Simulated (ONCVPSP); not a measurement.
**Pseudopotential generation for Mg: ONCV, PBE, scalar-relativistic.**

ONCVPSP 4.0.1 was run on this input:

```
# ATOM AND REFERENCE CONFIGURATION
# atsym  z   nc   nv     iexc    psfile
  Mg 12.00    1    4        4      upf
#
#   n    l    f
    1    0    2.00
    2    0    2.00
    2    1    6.00
    3    0    1.75
    3    1    0.25
#
# PSEUDOPOTENTIAL AND OPTIMIZATION
# lmax
    2
#
#   l,   rc,      ep,       ncon, nbas, qcut
    0    1.10    0.00    3    7   10.80
    1    1.35    0.00    4    8   10.30
    2    1.35    0.02    4    9    7.40
#
# LOCAL POTENTIAL
# lloc, lpopt,  rc(5),   dvloc0
    4    4    1.00    1.00
#
# VANDERBILT-KLEINMAN-BYLANDER PROJECTORs
# l, nproj, debl
    0    2    3.40
    1    2    2.70
    2    2    2.70
#
# MODEL CORE CHARGE
# icmod, fcfact, rcfact
    1    0.25    0.00
#
# LOG DERIVATIVE ANALYSIS
# epsh1, epsh2, depsh
   -4.00    5.00    0.02
#
# OUTPUT GRID
# rlmax, drl
    6.00    0.01
#
# TEST CONFIGURATIONS
# ncnf
    4
# nvcnf
#   n    l    f
    4
    2    0    2.00
    2    1    6.00
    3    0    2.00
    3    1    0.00
#
    4
    2    0    2.00
    2    1    6.00
    3    0    1.00
    3    1    0.00
#
    4
    2    0    2.00
    2    1    6.00
    3    0    0.00
    3    1    0.00
#
    4
    2    0    2.00
    2    1    6.00
    3    0    0.00
    3    1    2.00
#
```

Command:

```bash
oncvpsp.x < Mg.dat > Mg.out
```

Resulting log (shortened: citation, most of the input echo, consistency checks and plot data are left out):

```
ONCVPSP  (Optimized Norm-Conservinng Vanderbilt PSeudopotential)
scalar-relativistic version 4.0.1

#   n    l    f        energy (Ha)
    1    0    2.00    -4.6311834E+01
    2    0    2.00    -2.9543832E+00
    2    1    6.00    -1.7330375E+00
    3    0    1.75    -1.8274766E-01
    3    1    0.25    -5.6557038E-02

Reference configufation results
  iterations    22
  all-electron total energy (Ha)   -2.00248548D+02

Begin loop to  construct optimized pseudo wave functions
and semi-local pseudopoentials for all angular momenta

Calculating optimized projector #   1

 for l=   0

    Fraction of norm inside rc  0.896653
    Optimizing pswf for qcut=  10.81 a_B^-1,  ecut=  58.44 Ha
    Residual kinetic energy error=  3.60D-07 Ha

    Energy error per electron        Cutoff
         Ha          eV             Ha
         0.01000     0.27211       15.38
         0.00100     0.02721       19.96
         0.00010     0.00272       36.19
         0.00001     0.00027       46.53

Calculating optimized projector #   2

 for l=   0

    Fraction of norm inside rc  0.024566
    Optimizing pswf for qcut=  10.81 a_B^-1,  ecut=  58.44 Ha
    Residual kinetic energy error=  8.21D-08 Ha

    Energy error per electron        Cutoff
         Ha          eV             Ha
         0.01000     0.27211        9.42
         0.00100     0.02721       14.55
         0.00010     0.00272       21.00
         0.00001     0.00027       44.02

Calculating optimized projector #   1

 for l=   1

    Fraction of norm inside rc  0.944008
    Optimizing pswf for qcut=  10.31 a_B^-1,  ecut=  53.17 Ha
    Residual kinetic energy error=  7.61D-06 Ha

    Energy error per electron        Cutoff
         Ha          eV             Ha
         0.01000     0.27211       35.29
         0.00100     0.02721       42.27
         0.00010     0.00272       47.43
         0.00001     0.00027       53.39

Calculating optimized projector #   2

 for l=   1

    Fraction of norm inside rc  0.015267
    Optimizing pswf for qcut=  10.31 a_B^-1,  ecut=  53.17 Ha
    Residual kinetic energy error=  1.44D-06 Ha

    Energy error per electron        Cutoff
         Ha          eV             Ha
         0.01000     0.27211       22.85
         0.00100     0.02721       33.90
         0.00010     0.00272       42.29
         0.00001     0.00027       48.37

   Wellstate for l =  2  n =  3
     eigenvalue =   0.0200
     asymptotic potential =   0.5200
     half-point radius = 56.9355

   Wellstate for l =  2  n =  4
     eigenvalue =   2.7200
     asymptotic potential =   3.2200
     half-point radius =  2.6014

Calculating optimized projector #   1

 for l=   2

    Fraction of norm inside rc  0.000144
    Optimizing pswf for qcut=   7.41 a_B^-1,  ecut=  27.45 Ha
    Residual kinetic energy error=  6.14D-08 Ha

    Energy error per electron        Cutoff
         Ha          eV             Ha
         0.01000     0.27211        0.12
         0.00100     0.02721        0.69
         0.00010     0.00272        2.79
         0.00001     0.00027        9.52

Calculating optimized projector #   2

 for l=   2

    Fraction of norm inside rc  0.226669
    Optimizing pswf for qcut=   7.41 a_B^-1,  ecut=  27.45 Ha
    Residual kinetic energy error=  7.77D-04 Ha

    Energy error per electron        Cutoff
         Ha          eV             Ha
         0.01000     0.27211       19.26
         0.00100     0.02721       26.65
         0.00010     0.00272       47.34
         0.00001     0.00027      122.95

Construct Vanderbilt / Kleinmman-Bylander projectors

B matrix Hermiticity error, ll=   0
   1   2    1.5670E-04

  Orthonormal projector coefficients -2.0285E+00  1.6947E+00

B matrix Hermiticity error, ll=   1
   1   2    5.4460E-05

  Orthonormal projector coefficients -9.7684E+00 -2.7556E+00

B matrix Hermiticity error, ll=   2
   1   2    2.3933E-06

  Orthonormal projector coefficients -3.7294E+00 -9.6290E-01

Model core correction analysis
  based on d2Exc/dn_idn_j

d2excae - all-electron derivatives

   -6.913080D-02   -6.157851D-02   -2.420845D-03   -9.356892D-04
   -6.155354D-02   -6.407650D-02   -2.353827D-03   -1.100359D-03
   -2.295910D-03   -2.220999D-03   -2.270267D-04   -6.863643D-05
   -9.023287D-04   -1.064336D-03   -6.599513D-05   -2.726620D-05

d2excps - pseudofunction derivatives with no core correction

   -7.377937D-02   -6.149884D-02   -2.904445D-03   -1.077995D-03
   -6.147303D-02   -6.155096D-02   -2.184112D-03   -1.018752D-03
   -2.780335D-03   -2.051233D-03   -2.448333D-04   -6.925290D-05
   -1.044653D-03   -9.827216D-04   -6.661066D-05   -2.561305D-05

rms 2nd derivative error    1.336524E-03

Polynomial model core charge

d2excps - pseudofunction derivatives with core correction

   -6.546131D-02   -6.106213D-02   -2.459714D-03   -1.062789D-03
   -6.103582D-02   -6.179371D-02   -2.155218D-03   -1.022206D-03
   -2.334719D-03   -2.022323D-03   -2.211224D-04   -6.834670D-05
   -1.029419D-03   -9.861788D-04   -6.570446D-05   -2.564819D-05

rms 2nd derivative error    1.099359E-03

Pseudoatom total energy  -60.845189

Diagnostic tests using Vanderbilt-Kleinman-Bylander pseudopotentials
  1 or more projectors used as specified by nproj input data

   l    rcore       rmatch      e in        delta e   norm test  slope test

   0   1.1004035   1.1338141  -2.9543832   0.0000077   1.0001332   1.0001340
   0   1.1004035   1.1338141  -0.1827477   0.0000038   1.0000469   1.0000379

   1   1.3566920   1.3978841  -1.7330375  -0.0000018   1.0001100   1.0001133
   1   1.3566920   1.3978841  -0.0565570   0.0000016   1.0000354   1.0000318

   2   1.3566920   1.3978841   0.0200000   0.0000114   1.0000416   1.0000416
   2   1.3566920   1.3978841   2.7200000   0.0000270   1.0001387   1.0001387

 Testing for bound ghosts
   n   l    E NL Schr. Eq   E Basis Diag.   E Cutoff

   1   0       -2.954376       -2.954317    156.13
   2   0       -0.182744        0.179527    156.13

   2   1       -1.733039       -1.733002    164.98
   3   1       -0.056555        0.204153    164.98

 Testing for highly-localized positive-energy ghosts
       l    <radius>/rc     E Basis Diag.   E Cutoff

Test configuration 0

   n   l     f        eae           eps        diff
   1   0  2.0000  -46.31183415
   2   0  2.0000   -2.95438322   -2.95437553    7.69D-06
   2   1  6.0000   -1.73303746   -1.73303928   -1.82D-06
   3   0  1.7500   -0.18274766   -0.18274387    3.79D-06
   3   1  0.2500   -0.05655704   -0.05655543    1.61D-06

    Total energies and differences
      AE_ref= -2.00248548D+02  AE_tst= -2.00248548D+02  dif=  0.00D+00
      PS_ref= -6.08451891D+01  PS_tst= -6.08451891D+01  dif= -8.53D-14
      PSP excitation error=  8.53D-14

Test configuration 1

   n   l     f        eae           eps        diff
   1   0  2.0000  -46.29130288
   2   0  2.0000   -2.93426666   -2.93404801    2.19D-04
   2   1  6.0000   -1.71302518   -1.71289152    1.34D-04
   3   0  2.0000   -0.17292380   -0.17291636    7.44D-06

    Total energies and differences
      AE_ref= -2.00248548D+02  AE_tst= -2.00279817D+02  dif= -3.13D-02
      PS_ref= -6.08451891D+01  PS_tst= -6.08764574D+01  dif= -3.13D-02
      PSP excitation error= -6.63D-07

Test configuration 2

   n   l     f        eae           eps        diff
   1   0  2.0000  -46.63013699
   2   0  2.0000   -3.26756754   -3.26811682   -5.49D-04
   2   1  6.0000   -2.04605563   -2.04596883    8.68D-05
   3   0  1.0000   -0.41813532   -0.41815525   -1.99D-05

    Total energies and differences
      AE_ref= -2.00248548D+02  AE_tst= -1.99987287D+02  dif=  2.61D-01
      PS_ref= -6.08451891D+01  PS_tst= -6.05839207D+01  dif=  2.61D-01
      PSP excitation error= -7.54D-06

Test configuration 3

psatom: WARNING lschvkbb convergence error n,l,iter=   3   1   5
ea(ii),et,emin,emax -6.667782E-02 -7.334560E-02 -7.334560E-02 -7.334560E-02
run_config: WARNING for fully non-local PS atom, stg. 1
 WARNING no output for configuration 4

Test configuration 4

   n   l     f        eae           eps        diff
   1   0  2.0000  -46.43869916
   2   0  2.0000   -3.07869091   -3.08051268   -1.82D-03
   2   1  6.0000   -1.85644704   -1.85777051   -1.32D-03
   3   1  2.0000   -0.09782219   -0.09782822   -6.03D-06

    Total energies and differences
      AE_ref= -2.00248548D+02  AE_tst= -2.00015846D+02  dif=  2.33D-01
      PS_ref= -6.08451891D+01  PS_tst= -6.06124525D+01  dif=  2.33D-01
      PSP excitation error= -3.45D-05
```

The run took about 2.8 s on one core of a shared server CPU.
